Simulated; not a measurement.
Results of a calculation; reference values are marked as such.
All-electron atom: Gd I in [Kr] 4d10 4f7 5s2 5p4 5d1 6s2 5f2 (not the ground configuration).

Code: a radial shooting solver on a logarithmic mesh with Libxc functionals. Model: Dirac Kohn-Sham, PBE, spin-unpolarised, spherical densities, finite nucleus; open shells fill j = l - 1/2 first; Fermi nuclear charge, rms radius 5.1569 fm.

Energy parts (eV):
part                      energy
total                 -306858.43
kinetic                334584.43
electron-nucleus      -752751.53
Hartree                118086.29
exchange-correlation    -6777.61

Orbitals (lengths in bohr, moments of r in powers of bohr; <r^-3> diverges for s and p1/2):
orbital  occ.  eigenvalue (eV)      <r^4>   <r^-3>      <r^2>      <r>  small-component weight
1s1/2       2        -50060.78  1.141e-06        -  0.0006549  0.02191                5.68e-02
2s1/2       2        -8276.512  0.0001809        -    0.01022  0.09275                1.26e-02
2p1/2       2        -7860.471  0.0001119        -   0.007417  0.07746                1.26e-02
2p3/2       4        -7164.580  0.0001469     9904   0.008651  0.08430                1.17e-02
3s1/2       2        -1848.127   0.007027        -    0.06815   0.2440                3.98e-03
3p1/2       2        -1667.685   0.006389        -    0.06348   0.2336                3.92e-03
3p3/2       4        -1524.928   0.007834     2100    0.07055   0.2467                3.66e-03
3d3/2       4        -1213.168   0.005673    352.7    0.05633   0.2187                3.54e-03
3d5/2       6        -1182.062   0.006042    313.6    0.05830   0.2228                3.47e-03
4s1/2       2        -386.2742     0.1735        -     0.3454   0.5530                1.26e-03
4p1/2       2        -316.0114     0.1975        -     0.3634   0.5650                1.19e-03
4p3/2       4        -284.2884     0.2417    467.6     0.4020   0.5945                1.10e-03
4d3/2       4        -168.4855     0.3448    66.69     0.4608   0.6302                9.31e-04
4d5/2       6        -162.7513     0.3679    58.47     0.4759   0.6406                9.06e-04
5s1/2       2         -66.0752      5.359        -      1.918    1.308                2.83e-04
5p1/2       2         -46.0630      8.335        -      2.354    1.444                2.33e-04
5p3/2       2         -41.2951      10.39    69.84      2.627    1.526                2.11e-04
4f5/2       6         -26.3651      1.895    8.463     0.8778   0.8296                5.49e-04
4f7/2       1         -25.5901      1.998    8.173     0.8995   0.8394                5.40e-04
5d3/2       1         -14.6968      42.63    5.780      5.056    2.092                1.13e-04
5d5/2       0         -14.2086      45.81    5.029      5.242    2.131                1.09e-04
6s1/2       2         -11.9509      183.2        -      11.26    3.174                5.55e-05
6p1/2       0          -7.4798      373.3        -      15.80    3.749                4.08e-05
6p3/2       0          -6.7946      459.3    10.14      17.51    3.944                3.75e-05
7s1/2       0          -2.5835       6083        -      65.63    7.682                1.07e-05
5f5/2       2          -0.5518      20670  0.02631      109.8    9.674                4.92e-06
5f7/2       0          -0.5496      20850  0.02607      110.4    9.702                4.90e-06

The highest occupied level is 5f5/2 at -0.552 eV. The configuration is held as typed, so some empty levels lie below it. The density falls to 0.001 e/bohr^3 at r = 4.91 bohr.

Cost: the calculation behind this took 0.12 s on one thread (processor not recorded).
